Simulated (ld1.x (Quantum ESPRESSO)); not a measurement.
# europium: excitation energies, all-electron against TM

```json
{
  "Element": "Eu",
  "Generator": "ld1.x (Quantum ESPRESSO) 7.5",
  "Type": "norm-conserving Troullier–Martins (Kleinman–Bylander form)",
  "Functional": "Wu–Cohen",
  "Relativity": "scalar-relativistic",
  "Frozen core": "[Kr] 4d10 4f7",
  "Valence charge": "10",
  "Reference configuration": "5s2 5p6 5d0 6s2 6p0",
  "Partial waves": "5s (bound): rc 2.10 bohr; 5p (bound): rc 1.50 bohr; 5d (bound, empty): rc 3.95 bohr; 5f channel at 0.5 Ry: rc 3.10 bohr",
  "Local potential": "all-electron potential smoothed inside 2.60 bohr (lloc = -2)",
  "Core correction": "Bessel-smoothed model core inside 1.20 bohr"
}
```

Occupied shells without a wave of their own: 6s. They enter only through the test configuration that unscreens the potential, and ld1.x also counts them in the model core charge.

Energies are relative to the spin-unpolarised reference configuration 5s2 5p6 5d0 6s2 6p0; without spin polarisation the order of configurations can differ from experiment.

ld1.x takes every shell without a wave as core, so the model core holds the 6s electrons as well and exchange and correlation see them twice. This cancels in the reference configuration, but the file is broken for other ones, and its errors say nothing about a proper core correction.

```tsv
valence configuration	charge	ΔE all-electron (eV)	error AE − PS (meV)
5s2 5p6 5d0 6s1 6p0	+1	6.018	-336
5s2 5p6 5d0 6s0 6p0	+2	17.087	-1327
5s2 5p6 5d0 6s1.5 6p0	+0.5	2.405	-101
5s2 5p6 5d1 6s1 6p0	0	2.167	-111
5s1 5p6 5d0 6s2 6p0	+1	50.251	-714
5s2 5p6 5d0.5 6s1.5 6p0	0	1.062	-52
5s2 5p6 5d0 6s0 6p1	+1	9.204	-623
```

Levels in the configuration 5s2 5p6 5d0 6s1.5 6p0:

```csv
level,all-electron (eV),pseudo (eV)
5s,-47.678,-47.877
5p,-26.771,-26.939
6s,-6.005,-6.321
```

Note: ghost state, extra bound levels that the all-electron valence spectrum of the same l lacks: f at -42.9 eV. A true bound ghost makes a file unfit for plane-wave use.

The run behind this took 1.9 s of wall time on one thread (processor not recorded).
